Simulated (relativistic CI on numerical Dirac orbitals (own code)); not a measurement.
**Calculated levels, Ds53+**

Computed by Dirac-Coulomb-Breit CI, separate exchange-only KLI orbitals for each configuration, model QED (radiative potential, 1s self-energy scaled to tabulated hydrogen-like ionisation energies), unscaled Slater integrals (own radial code, finite nucleus).

Configurations in the expansion (outside the closed core [Ar] 3d10): 4s²4p⁶4d¹⁰4f¹¹, 4s²4p⁶4d⁹4f¹², 4s²4p⁶4d¹⁰4f¹⁰5s, 4s²4p⁶4d⁸4f¹³, 4s²4p⁶4d¹⁰4f⁹5s², 4s²4p⁵4d¹⁰4f¹², 4s²4p⁶4d¹⁰4f¹⁰5p, 4s²4p⁶4d¹⁰4f¹⁰5d, 4s²4p⁴4d¹⁰4f¹³, 4s4p⁶4d¹⁰4f¹², 4s²4p⁵4d⁹4f¹³, 4p⁶4d¹⁰4f¹³, 4s4p⁶4d⁹4f¹³, 4s4p⁵4d¹⁰4f¹³, 4s4p⁶4d¹⁰4f¹¹5s, 4p⁶4d¹⁰4f¹²5s. Levels of other configurations are missing.

The lowest level is 4s²4p⁶4d¹⁰4f¹¹ ⁴I°15/2, with 75 % of that term; Hund's rules for 4s²4p⁶4d¹⁰4f¹¹ give ⁴I° with J = 15/2, in agreement.

```
No.   Configuration  Term     J   E (Ry)    %  Next component (%)      jj configuration (%)
  1  4s²4p⁶4d¹⁰4f¹¹   ⁴I°  15/2   0.0000   75              23 ²K°              4f7/2^5 (98)
  2  4s²4p⁶4d¹⁰4f¹¹   ²G°   9/2   0.4220   47              34 ⁴F°              4f7/2^5 (99)
  3  4s²4p⁶4d¹⁰4f¹¹   ²H°  11/2   0.6111   50              38 ⁴G°              4f7/2^5 (98)
  4  4s²4p⁶4d¹⁰4f¹¹   ²P°   3/2   0.7011   39              37 ²D°              4f7/2^5 (99)
  5  4s²4p⁶4d¹⁰4f¹¹   ²D°   5/2   1.2584   59              16 ⁴D°              4f7/2^5 (97)
  6  4s²4p⁶4d¹⁰4f¹¹   ²F°   7/2   1.5671   50              19 ⁴D°              4f7/2^5 (96)
  7  4s²4p⁶4d¹⁰4f¹¹   ⁴I°  13/2   2.4472   92               8 ²K°      4f5/2^5 4f7/2^6 (99)
  8  4s²4p⁶4d¹⁰4f¹¹   ²H°   9/2   2.8547   39              36 ⁴F°      4f5/2^5 4f7/2^6 (99)
  9  4s²4p⁶4d¹⁰4f¹¹   ⁴G°  11/2   2.9648   38              37 ²H°      4f5/2^5 4f7/2^6 (98)
 10  4s²4p⁶4d¹⁰4f¹¹   ⁴F°   7/2   3.0052   62              33 ²G°     4f5/2^5 4f7/2^6 (100)
 11  4s²4p⁶4d¹⁰4f¹¹   ²K°  15/2   3.0646   53              24 ²L°      4f5/2^5 4f7/2^6 (96)
 12  4s²4p⁶4d¹⁰4f¹¹   ⁴S°   3/2   3.0783   49              25 ²D°      4f5/2^5 4f7/2^6 (99)
 13  4s²4p⁶4d¹⁰4f¹¹   ⁴G°   9/2   3.2800   69              15 ⁴F°      4f5/2^5 4f7/2^6 (99)
 14  4s²4p⁶4d¹⁰4f¹¹   ²D°   5/2   3.3389   53              30 ⁴F°      4f5/2^5 4f7/2^6 (98)
 15  4s²4p⁶4d¹⁰4f¹¹   ²P°   1/2   3.4716   77              23 ⁴D°      4f5/2^5 4f7/2^6 (99)
 16  4s²4p⁶4d¹⁰4f¹¹   ²I°  13/2   3.5336   70              30 ²K°      4f5/2^5 4f7/2^6 (99)
 17  4s²4p⁶4d¹⁰4f¹¹   ²I°  11/2   3.6040   46              41 ²H°      4f5/2^5 4f7/2^6 (99)
 18  4s²4p⁶4d¹⁰4f¹¹   ²L°  17/2   3.6802  100                         4f5/2^5 4f7/2^6 (100)
 19  4s²4p⁶4d¹⁰4f¹¹   ⁴D°   3/2   3.7066   43              39 ²D°      4f5/2^5 4f7/2^6 (98)
 20  4s²4p⁶4d¹⁰4f¹¹   ⁴D°   7/2   3.7654   65              13 ⁴G°      4f5/2^5 4f7/2^6 (96)
 21  4s²4p⁶4d¹⁰4f¹¹   ²F°   5/2   3.7660   36              32 ⁴G°      4f5/2^5 4f7/2^6 (99)
 22  4s²4p⁶4d¹⁰4f¹¹   ²H°   9/2   4.1733   59              36 ²G°      4f5/2^5 4f7/2^6 (97)
 23  4s²4p⁶4d¹⁰4f¹¹   ²G°   7/2   4.6246   78              16 ²F°      4f5/2^5 4f7/2^6 (94)
 24  4s²4p⁶4d¹⁰4f¹¹   ⁴I°  11/2   5.1216   70              24 ²H°      4f5/2^4 4f7/2^7 (99)
 25  4s²4p⁶4d¹⁰4f¹¹   ⁴I°   9/2   5.4007   42              32 ²G°      4f5/2^4 4f7/2^7 (98)
 26  4s²4p⁶4d¹⁰4f¹¹   ²F°   5/2   5.5072   89               3 ²D°      4f5/2^5 4f7/2^6 (95)
 27  4s²4p⁶4d¹⁰4f¹¹   ⁴F°   5/2   5.7380   48              34 ²D°      4f5/2^4 4f7/2^7 (98)
 28  4s²4p⁶4d¹⁰4f¹¹   ⁴F°   3/2   5.7632   33              31 ²P°      4f5/2^4 4f7/2^7 (99)
 29  4s²4p⁶4d¹⁰4f¹¹   ²G°   7/2   5.7829   51              35 ⁴G°      4f5/2^4 4f7/2^7 (97)
 30  4s²4p⁶4d¹⁰4f¹¹   ²K°  13/2   5.8094   63              29 ²I°      4f5/2^4 4f7/2^7 (98)
 31  4s²4p⁶4d¹⁰4f¹¹   ²L°  15/2   6.1191   75              24 ²K°      4f5/2^4 4f7/2^7 (99)
 32  4s²4p⁶4d¹⁰4f¹¹   ²F°   7/2   6.2161   44              34 ⁴G°      4f5/2^4 4f7/2^7 (97)
 33  4s²4p⁶4d¹⁰4f¹¹   ²D°   3/2   6.2301   40              33 ⁴D°      4f5/2^4 4f7/2^7 (98)
 34  4s²4p⁶4d¹⁰4f¹¹   ⁴D°   5/2   6.2686   39              30 ²D°      4f5/2^4 4f7/2^7 (98)
 35  4s²4p⁶4d¹⁰4f¹¹   ⁴D°   1/2   6.2843   77              23 ²P°      4f5/2^4 4f7/2^7 (99)
 36  4s²4p⁶4d¹⁰4f¹¹   ²H°  11/2   6.3334   48              46 ²I°      4f5/2^4 4f7/2^7 (99)
 37  4s²4p⁶4d¹⁰4f¹¹   ²G°   9/2   6.8171   64              28 ²H°      4f5/2^4 4f7/2^7 (94)
 38  4s²4p⁶4d¹⁰4f¹¹   ²H°   9/2   7.9751   46              34 ⁴I°      4f5/2^3 4f7/2^8 (97)
 39  4s²4p⁶4d¹⁰4f¹¹   ²F°   7/2   8.0019   79              15 ²G°      4f5/2^4 4f7/2^7 (97)
 40  4s²4p⁶4d¹⁰4f¹¹   ²D°   3/2   8.6694   54              17 ⁴F°      4f5/2^3 4f7/2^8 (98)
 41  4s²4p⁶4d¹⁰4f¹¹   ²F°   5/2   9.2018   57              21 ⁴G°      4f5/2^3 4f7/2^8 (98)
 42      4f¹⁰(5I)5s    ⁶I  17/2  33.3220   50               38 ⁴K           4f7/2^4 5s (97)
 43      4f¹⁰(5I)5s    ⁴I  15/2  33.5633   37               27 ²K           4f7/2^4 5s (98)
 44      4f¹⁰(3G)5s    ⁴G  11/2  33.9895   48               18 ⁶F           4f7/2^4 5s (98)
 45      4f¹⁰(1D)5s    ²D   5/2  34.1265   28               24 ⁴P           4f7/2^4 5s (99)
 46      4f¹⁰(3G)5s    ²G   9/2  34.1433   32               18 ²H           4f7/2^4 5s (98)
 47      4f¹⁰(1D)5s    ²D   3/2  34.1982   36               18 ²P           4f7/2^4 5s (99)
 48      4f¹⁰(3H)5s    ⁴H  13/2  34.4144   47               27 ⁶G           4f7/2^4 5s (94)
 49      4f¹⁰(3F)5s    ⁴F   9/2  34.5937   52               15 ⁶F           4f7/2^4 5s (95)
 50      4f¹⁰(3H)5s    ²H  11/2  34.5952   32               19 ⁴G           4f7/2^4 5s (94)
 51      4f¹⁰(3F)5s    ⁴F   9/2  34.6737   38               26 ²G           4f7/2^4 5s (96)
 52      4f¹⁰(3F)5s    ²F   7/2  34.7289   32               22 ⁴F           4f7/2^4 5s (95)
 53      4f¹⁰(3F)5s    ²F   7/2  34.7793   28               27 ²G           4f7/2^4 5s (96)
 54      4f¹⁰(1D)5s    ²D   5/2  35.2067   30               24 ⁴P           4f7/2^4 5s (92)
 55      4f¹⁰(1D)5s    ²D   3/2  35.2739   36               18 ⁴F           4f7/2^4 5s (92)
 56     4d⁹4f¹²(3H)    ⁴K  17/2  35.7825   95                5 ²L      4d5/2^5 4f7/2^6 (97)
 57     4d⁹4f¹²(3F)    ⁴G  11/2  35.7990   45               45 ²H      4d5/2^5 4f7/2^6 (99)
 58      4f¹⁰(5I)5s    ⁶I  15/2  35.8235   64               12 ⁴K   4f5/2^5 4f7/2^5 5s (97)
 59     4d⁹4f¹²(3F)    ⁴H  13/2  35.9746   60               37 ²I      4d5/2^5 4f7/2^6 (98)
 60      4f¹⁰(5I)5s    ⁴I  13/2  35.9761   39               30 ⁶I   4f5/2^5 4f7/2^5 5s (97)
 61      4f¹⁰(5I)5s    ⁶I  17/2  36.1295   38               25 ²L   4f5/2^5 4f7/2^5 5s (95)
 62      4f¹⁰(3P)5s    ⁴P   1/2  36.1700   40               26 ²S           4f7/2^4 5s (89)
 63      4f¹⁰(5I)5s    ⁴I  15/2  36.2889   38               27 ²L   4f5/2^5 4f7/2^5 5s (98)
 64     4d⁹4f¹²(3F)    ²D   5/2  36.3772   44               34 ²F      4d5/2^5 4f7/2^6 (99)
 65      4f¹⁰(5F)5s    ⁶F  11/2  36.4103   42               20 ⁴H   4f5/2^5 4f7/2^5 5s (96)
 66     4d⁹4f¹²(3H)    ⁴I  15/2  36.4549   76               22 ²K      4d5/2^5 4f7/2^6 (99)
 67      4f¹⁰(5G)5s    ⁶G  13/2  36.4692   37               33 ⁴H   4f5/2^5 4f7/2^5 5s (96)
 68      4f¹⁰(5F)5s    ⁶F   9/2  36.4838   28               27 ⁴G   4f5/2^5 4f7/2^5 5s (98)
 69      4f¹⁰(5F)5s    ⁶F   7/2  36.4958   28               17 ⁴G   4f5/2^5 4f7/2^5 5s (98)
 70      4f¹⁰(3L)5s    ⁴L  19/2  36.5035   78               19 ⁴M  4f5/2^5 4f7/2^5 5s (100)
```

Energies count from the lowest computed level; ° marks odd parity. Percentages are summed over parent terms; the parents shown are those of the largest component, closed shells are left out there. Filled j subshells are mostly left out of the jj labels.

The mean weight of the leading LS term, summed over parents, in these 70 levels is 52 %, and that of the leading jj configuration (from the same eigenvectors) 97 %, so jj coupling describes them better and the LS labels are nominal.

At this charge energies of transitions that change n are usually good to better than 1 %, and those within a shell (Δn = 0) to a few per cent.

LS names give the leading component of a level, which can be under half, so a name can repeat, a term be missing and a line seem to break the LS rules.

Run time: the calculation behind this took 3.3 s of wall time on one thread (processor not recorded).
